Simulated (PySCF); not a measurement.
Isomers of C5H6F3NO, mass 153.040 u with the commonest isotopes. Method: PBE0/def2-SVPD in PySCF (dipole) on a GFN2-xTB geometry, gas phase. One conformer each, none proved a minimum here; rigid rotors.

Question: Order these by dipole moment, largest first.
A. `[F:1][C:2]([F:3])([F:4])[O:5][C@H:6]1[CH:7]=[N:8][CH2:9][CH2:10]1` with C2–O5–C6–C7 161°, O5–C6–C7–N8 128°, C7–N8–C9–C10 -7°, N8–C9–C10–C6 11°, O5–C6–C10–C9 -128°
B. `[H]/[N:3]=[C:2](\[CH3:1])[CH2:4][C:5](=[O:6])[C:7]([F:8])([F:9])[F:10]` with C1–C2–C4–C5 -75°, C2–C4–C5–O6 103°
C. `[H]/[N:1]=[C:2]1\[CH2:3][CH2:4][C@@H:5]1[O:6][C:7]([F:8])([F:9])[F:10]` with C4–C5–O6–C7 -168°
D. `[CH3:1][NH:2][C:3](=[O:4])/[CH:5]=[CH:6]\[C:7]([F:8])([F:9])[F:10]` with C1–N2–C3–O4 -3°, N2–C3–C5–C6 -59°

Answer: C (4.75 D), B (3.39 D), D (3.03 D), A (1.91 D).

Question: Order these by rotational constant C, smallest first.
A. `[H]/[N:3]=[C:2](\[CH3:1])[CH2:4][C:5](=[O:6])[C:7]([F:8])([F:9])[F:10]` with C1–C2–C4–C5 -75°, C2–C4–C5–O6 103°
B. `[F:1][C:2]([F:3])([F:4])[O:5][C@H:6]1[CH:7]=[N:8][CH2:9][CH2:10]1` with C2–O5–C6–C7 161°, O5–C6–C7–N8 128°, C7–N8–C9–C10 -7°, N8–C9–C10–C6 11°, O5–C6–C10–C9 -128°
C. `[CH3:1][NH:2][C:3](=[O:4])/[CH:5]=[CH:6]\[C:7]([F:8])([F:9])[F:10]` with C1–N2–C3–O4 -3°, N2–C3–C5–C6 -59°
D. `[H]/[N:1]=[C:2]1\[CH2:3][CH2:4][C@@H:5]1[O:6][C:7]([F:8])([F:9])[F:10]` with C4–C5–O6–C7 -168°

Answer: B (724.5 MHz), C (784.9 MHz), D (826.9 MHz), A (880.2 MHz).

Question: Order these by out-of-plane moment Σ m c² = (Ia + Ib − Ic)/2, smallest first.
A. `[CH3:1][NH:2][C:3](=[O:4])/[CH:5]=[CH:6]\[C:7]([F:8])([F:9])[F:10]` with C1–N2–C3–O4 -3°, N2–C3–C5–C6 -59°
B. `[H]/[N:3]=[C:2](\[CH3:1])[CH2:4][C:5](=[O:6])[C:7]([F:8])([F:9])[F:10]` with C1–C2–C4–C5 -75°, C2–C4–C5–O6 103°
C. `[H]/[N:1]=[C:2]1\[CH2:3][CH2:4][C@@H:5]1[O:6][C:7]([F:8])([F:9])[F:10]` with C4–C5–O6–C7 -168°
D. `[F:1][C:2]([F:3])([F:4])[O:5][C@H:6]1[CH:7]=[N:8][CH2:9][CH2:10]1` with C2–O5–C6–C7 161°, O5–C6–C7–N8 128°, C7–N8–C9–C10 -7°, N8–C9–C10–C6 11°, O5–C6–C10–C9 -128°

Answer: D (52.31 u·Å²), C (54.51 u·Å²), A (65.18 u·Å²), B (77.38 u·Å²).

```
                     SMILES  point group  Ia (u·Å²)  Ib (u·Å²)  Ic (u·Å²)      κ  μa (D)  μb (D)  μc (D)
  [H]/N=C(\C)CC(=O)C(F)(F)F           C1     244.09     484.81     574.14  -0.73    3.35    0.45    0.17
[H]/N=C1\CC[C@@H]1OC(F)(F)F           C1     196.88     523.32     611.18  -0.84    4.61    1.14    0.12
      FC(F)(F)O[C@H]1C=NCC1           C1     156.18     646.02     697.59  -0.95    1.24    1.02    1.04
       CNC(=O)/C=C\C(F)(F)F           C1     216.50     557.74     643.88  -0.84    0.45    0.92    2.85
```

Cost: 4 timed runs behind this (TDDFT PBE0/def2-SVPD; inputs of 16 atoms) took 67 s to 2.1 min of wall time each, on one thread of various Arm Neoverse and Intel Xeon processors. The hosts were shared with other jobs, which can slow a run.
